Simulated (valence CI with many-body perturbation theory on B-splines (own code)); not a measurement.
E1 transitions of Lr XXXIX

Level of theory: configuration interaction combined with many-body perturbation theory (CI+MBPT): five valence electrons over a frozen Dirac-Fock core [Kr] 4d10 4f14, a basis of 9 s, 9 p, 8 d, 6 f, 3 g, 1 h functions for each j, with the one-electron correlation potential Σ1 (screened to all orders), the two-electron term Σ2, the three-electron term Σ3, Breit, model QED; selected single and double excitations, second order for the rest (own B-spline code, finite nucleus).

The last digits are not significant, and no measured levels were compared; by estimate large intervals hold to a few tenths of a per cent, small ones and those within an open d or f shell to about a per cent. The list stops below the first excitations out of the core.

Lines 1 to 17 of 17 in falling wavelength, among levels below 279.03 eV, chosen from the strongest by gf and those to the six lowest levels. Wavelengths and rates use the calculated energies. Electric multipoles are in the length gauge, E1 and E2 with the static RPA response of the core. Weak lines are less certain than strong ones. Lines between different terms over intervals too small for the method are left out, as are lines whose strength nearly cancels. The highest levels of a list are the least certain.

Levels are named by their leading jj configuration (3d3/2^4 stands for four electrons in 3d with j = 3/2), which in mixed levels can hold well under half, so a name can repeat and another be missing.

| λ vac (nm) | Upper | Lower | A (s⁻¹) | log gf | Branch % |
| --- | --- | --- | --- | --- | --- |
| 213.7 | (5s^2 5p1/2 5p3/2^2) J=3/2 | (5s^2 5p1/2^2 5d3/2) J=3/2 | 2.21e+02 | -6.22 | 0.0 |
| 127.2 | (5s^2 5p1/2 5p3/2^2) J=5/2 | (5s^2 5p1/2^2 5d3/2) J=3/2 | 5.67e+04 | -4.08 | 0.5 |
| 82.67 | (5s^2 5p1/2 5p3/2^2) J=1/2 | (5s^2 5p1/2^2 5d3/2) J=3/2 | 3.96e+04 | -5.09 | 0.2 |
| 56.81 | (5s^2 5p1/2^2 5d5/2) J=5/2 | (5s^2 5p1/2 5p3/2^2) J=5/2 | 8.10e+05 | -3.63 | 0.0 |
| 48.11 | (5s^2 5p1/2^2 5d5/2) J=5/2 | (5s^2 5p1/2 5p3/2^2) J=3/2 | 6.61e+05 | -3.86 | 0.0 |
| 14.15 | (5s 5p1/2^2 5p3/2^2) J=5/2 | (5s^2 5p1/2 5p3/2^2) J=5/2 | 1.25e+10 | -0.65 | 3.5 |
| 13.54 | (5s 5p1/2^2 5p3/2^2) J=5/2 | (5s^2 5p1/2 5p3/2^2) J=3/2 | 1.72e+10 | -0.55 | 4.8 |
| 13.23 | (5s 5p1/2^2 5p3/2^2) J=1/2 | (5s^2 5p1/2 5p3/2^2) J=1/2 | 3.87e+10 | -0.69 | 5.1 |
| 13.10 | (5s 5p1/2^2 5p3/2^2) J=3/2 | (5s^2 5p1/2 5p3/2^2) J=1/2 | 2.80e+07 | -3.54 | 0.0 |
| 12.41 | (5s 5p1/2^2 5p3/2^2) J=3/2 | (5s^2 5p1/2 5p3/2^2) J=5/2 | 4.60e+10 | -0.37 | 3.0 |
| 12.05 | (5s 5p1/2^2 5p3/2^2) J=1/2 | (5s^2 5p1/2 5p3/2^2) J=3/2 | 1.65e+08 | -3.14 | 0.0 |
| 11.94 | (5s 5p1/2^2 5p3/2^2) J=3/2 | (5s^2 5p1/2 5p3/2^2) J=3/2 | 1.41e+10 | -0.92 | 0.9 |
| 8.874 | (5s^2 5p1/2^2 5d3/2) J=3/2 | (5s^2 5p1/2^2 5p3/2) J=3/2 | 3.79e+10 | -0.75 | 100.0 |
| 7.238 | (5s^2 5p1/2^2 5d5/2) J=5/2 | (5s^2 5p1/2^2 5p3/2) J=3/2 | 4.66e+11 | 0.34 | 100.0 |
| 5.229 | (5s 5p1/2^2 5p3/2^2) J=5/2 | (5s^2 5p1/2^2 5p3/2) J=3/2 | 3.26e+11 | -0.10 | 91.6 |
| 4.991 | (5s 5p1/2^2 5p3/2^2) J=1/2 | (5s^2 5p1/2^2 5p3/2) J=3/2 | 7.27e+11 | -0.27 | 94.9 |
| 4.972 | (5s 5p1/2^2 5p3/2^2) J=3/2 | (5s^2 5p1/2^2 5p3/2) J=3/2 | 1.49e+12 | 0.35 | 96.1 |

How does gf follow from A for the line at 14.15 nm?

gf = 1.4992 × (2J+1)_upper × A / σ², with σ = 706814 cm⁻¹ and 2J+1 = 6: gf = 0.226.

Run time: the calculation behind this took 2.3 min of wall time on one thread of Arm Neoverse V2. The host was shared with other jobs.
